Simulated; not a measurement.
Values are calculated unless marked as measured or tabulated.
Species: No LIV. Configuration: [Kr] 4d10 4f3.

Code: a radial shooting solver on a logarithmic mesh with Libxc functionals. Model: Dirac Kohn-Sham, LB94 model potential, spin-unpolarised, spherical densities, finite nucleus; open shells fill j = l - 1/2 first; Fermi nuclear charge, rms radius 5.9 fm (estimated from 0.836 A^(1/3) + 0.57 fm).

Energy parts (eV):
| part | energy |
|---|---|
| kinetic | 1254328.91 |
| electron-nucleus | -2391999.65 |
| Hartree | 203558.58 |
(The LB94 potential has no energy functional, so no total or exchange-correlation energy is given.)

Orbitals (lengths in bohr, moments of r in powers of bohr; r(max) is where P^2 peaks):
orbital,occ.,eigenvalue (eV),r(max),<1/r>,<r^2>
1s1/2,2,-152563.1,0.006629,149.6,0.0001924
2s1/2,2,-31828.05,0.04108,38.86,0.002779
2p1/2,2,-30963.40,0.02822,39.04,0.001856
2p3/2,4,-24428.58,0.03860,25.76,0.003007
3s1/2,2,-10210.51,0.1166,14.01,0.01790
3p1/2,2,-9803.157,0.1070,13.96,0.01584
3p3/2,4,-8238.059,0.1270,10.45,0.02158
3d3/2,4,-7598.470,0.09683,10.33,0.01596
3d5/2,6,-7301.569,0.1020,9.711,0.01744
4s1/2,2,-4424.581,0.2522,6.332,0.07525
4p1/2,2,-4236.435,0.2463,6.264,0.07300
4p3/2,4,-3750.715,0.2803,5.038,0.09276
4d3/2,4,-3457.308,0.2642,4.916,0.08630
4d5/2,6,-3366.143,0.2731,4.694,0.09163
4f5/2,3,-3011.480,0.2187,4.524,0.07399
4f7/2,0,-2982.745,0.2223,4.442,0.07610

The highest occupied level is 4f5/2 at -3011.5 eV. For comparison, the ionisation energy in NIST's Atomic Spectra Database is 2950 eV (theoretical). In exact Kohn-Sham theory the highest level is minus the ionisation energy, but local and semilocal functionals leave it too shallow, through self-interaction and a potential that decays too fast; potentials with the right tail come closer. The density falls to 0.001 e/bohr^3 at r = 0.82 bohr.

Beside tabulated values, note that spin-unpolarised runs miss the spin-polarisation part of the exchange energy of open shells.

Cost: the calculation behind this took 0.12 s (wall time) on one thread (processor not recorded).
